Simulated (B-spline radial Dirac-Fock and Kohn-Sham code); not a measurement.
Scattering functions of Bk⁹⁶⁺

System: the Bk⁹⁶⁺ ion, configuration 1s1.

Level of theory: Dirac-Fock orbitals of the configuration average with a finite nucleus; a radial B-spline solver. f₀ is the Fourier transform of the spherical electron density, S the Waller-Hartree incoherent function, and s = sin θ/λ.

```tsv
s (Å⁻¹)	f₀	S
0	1.000	0.000
0.05	1.000	0.000
0.06	1.000	0.000
0.07	1.000	0.000
0.09	1.000	0.000
0.11	1.000	0.000
0.13	1.000	0.000
0.16	1.000	0.000
0.2	1.000	0.000
0.24	1.000	0.000
0.29	1.000	0.000
0.36	1.000	0.000
0.43	1.000	0.001
0.53	1.000	0.001
0.64	0.999	0.001
0.78	0.999	0.002
0.95	0.999	0.003
1.15	0.998	0.004
1.4	0.997	0.006
1.71	0.995	0.009
2.07	0.993	0.014
2.52	0.990	0.020
3.06	0.985	0.030
```

f₀ starts at the number of electrons, 1. The sum of ⟨r²⟩ over the electrons is 0.0002198 bohr².

Values without a named source are computed, but for edge energies of neutral atoms, which are taken from tables.
